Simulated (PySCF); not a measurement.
Input for PySCF:
```python
from pyscf import gto, scf

mol = gto.M(
    atom='''
C     0.00000000    0.00000000    0.00000000
''',
    basis='sto-3g',
    charge=1,
    spin=1,
    verbose=3,
)

mf = scf.UHF(mol)
mf = mf.density_fit(auxbasis='def2-universal-jkfit')
mf.kernel()
```

### Question
Give the HOMO energy at the level DF-HF/STO-3G (PySCF).

### Answer
-24.27 eV

### Question
Give the <S^2> at the level DF-HF/STO-3G.

### Answer
0.750

These values belong to the state on which the SCF converged, which isn't shown to be the lowest.
